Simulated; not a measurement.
Results of a calculation; reference values are marked as such.
Pu IX, 86 electrons, occupied as [Hg] 5f3 6p3 (the NIST ground configuration).

Code: a radial shooting solver on a logarithmic mesh with Libxc functionals. Model: non-relativistic Kohn-Sham, LB94 model potential, spin-polarised, spherical densities, point nucleus; open shells are filled with parallel spins first (spin-orbit coupling, left out, can overturn this in heavy ions); relativity is left out, which matters for an element this heavy.

Energy parts (hartree):
| part | energy |
|---|---|
| kinetic | 27040.5554 |
| electron-nucleus | -63758.9375 |
| Hartree | 10168.1817 |
(The LB94 potential has no energy functional, so no total or exchange-correlation energy is given.)

Orbitals (lengths in bohr, moments of r in powers of bohr):
orbital  occ.  eigenvalue (hartree)       <r^4>
1s up       1             -3873.482   2.995e-07
1s down     1             -3873.482   2.995e-07
2s up       1             -678.9228  0.00004666
2s down     1             -678.9205  0.00004666
2p up       3             -657.7916  0.00002885
2p down     3             -657.7866  0.00002885
3s up       1             -175.8442    0.001487
3s down     1             -175.8312    0.001487
3p up       3             -165.3777    0.001286
3p down     3             -165.3657    0.001286
3d up       5             -145.7455   0.0008169
3d down     5             -145.7379   0.0008167
4s up       1             -48.21496     0.02841
4s down     1             -48.20644     0.02843
4p up       3             -43.32946     0.02904
4p down     3             -43.32057     0.02907
4d up       5             -34.19704     0.02977
4d down     5             -34.18713     0.02980
4f up       7             -21.52495     0.02921
4f down     7             -21.51178     0.02925
5s up       1             -13.80481      0.4793
5s down     1             -13.78403      0.4798
5p up       3             -11.88103      0.5708
5p down     3             -11.86058      0.5714
5d up       5              -8.49176      0.8751
5d down     5              -8.47287      0.8737
5f up       3              -4.52172       2.649
5f down     0              -4.49959       2.568
6s up       1              -5.13971       7.931
6s down     1              -5.09156       7.726
6p up       3              -4.49303       10.60
6p down     0              -4.43411       10.38
6d up       0              -3.43656       20.04
6d down     0              -3.36247       20.14
7s up       0              -2.73825       73.60
7s down     0              -2.69135       75.91

The highest occupied level is 6p up at -122.26 eV. The configuration is held as typed, so some empty levels lie below it. For comparison, the ionisation energy in NIST's Atomic Spectra Database is 124 eV (theoretical). In exact Kohn-Sham theory the highest level is minus the ionisation energy; the functional's error, spin-orbit coupling or QED terms that a run lacks, the filling of open shells and the uncertainty of a tabulated value can all part the two. Spin moment in Bohr magnetons: 6.

Cost: the calculation behind this took 0.55 s of wall time on one thread (processor not recorded).
